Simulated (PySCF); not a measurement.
**Successive ionisation energies of actinium**

Calculated with PySCF 2.14, two-component X2C-1e (Gaussian nucleus, no Breit or QED terms), each ion in its own even-tempered basis; GMP2 freezes the deep shells of the larger ions and drops the highest virtual spinors; eV.

| ion | configuration | GHF (spin-free) | GHF (screened spin-orbit) | GMP2 (screened spin-orbit) | NIST | kind |
| --- | --- | --- | --- | --- | --- | --- |
| Ac⁵⁵⁺ | [Ar] 3d10 4s2 4p4 | 3463.7 | 3403.8 | 3404.7 | 3409 ± 5 | theoretical |
| Ac⁵⁶⁺ | [Ar] 3d10 4s2 4p3 | 3553.6 | 3472.5 | 3473.5 | 3479 ± 5 | theoretical |
| Ac⁵⁷⁺ | [Ar] 3d10 4s2 4p2 | 3620.3 | 3798.9 | 3800.5 | 3811 ± 6 | theoretical |
| Ac⁵⁸⁺ | [Ar] 3d10 4s2 4p1 | 3693.3 | 3883.1 | 3883.7 | 3893 ± 6 | theoretical |
| Ac⁵⁹⁺ | [Ar] 3d10 4s2 | 4067.5 | 4066.4 | 4069.4 | 4093 ± 7 | theoretical |
| Ac⁶⁰⁺ | [Ar] 3d10 4s1 | 4156.7 | 4155.6 | 4156.9 | 4175 ± 4 | semi-empirical |
| Ac⁶¹⁺ | [Ar] 3d10 | 6836.6 | 6769.9 | 6771.3 | 6767 ± 12 | theoretical |
| Ac⁶²⁺ | [Ar] 3d9 | 6990.4 | 6926.3 | 6927.7 | 6923 ± 15 | theoretical |
| Ac⁶³⁺ | [Ar] 3d8 | 7156.4 | 7091.9 | 7093.0 | 7088 ± 19 | theoretical |
| Ac⁶⁴⁺ | [Ar] 3d7 | 7324.0 | 7268.5 | 7268.7 | 7265 ± 24 | theoretical |
| Ac⁶⁵⁺ | [Ar] 3d6 | 7482.3 | 7437.0 | 7436.7 | 7430 ± 30 | theoretical |
| Ac⁶⁶⁺ | [Ar] 3d5 | 7702.8 | 7600.8 | 7600.6 | 7600 ± 40 | theoretical |

(1) Where is the largest relative jump?

## Answers

(1) From Ac⁶⁰⁺ to Ac⁶¹⁺: 4156.9 to 6771.3 eV, where the electron removed from [Ar] 3d10 comes from a deeper shell or subshell.
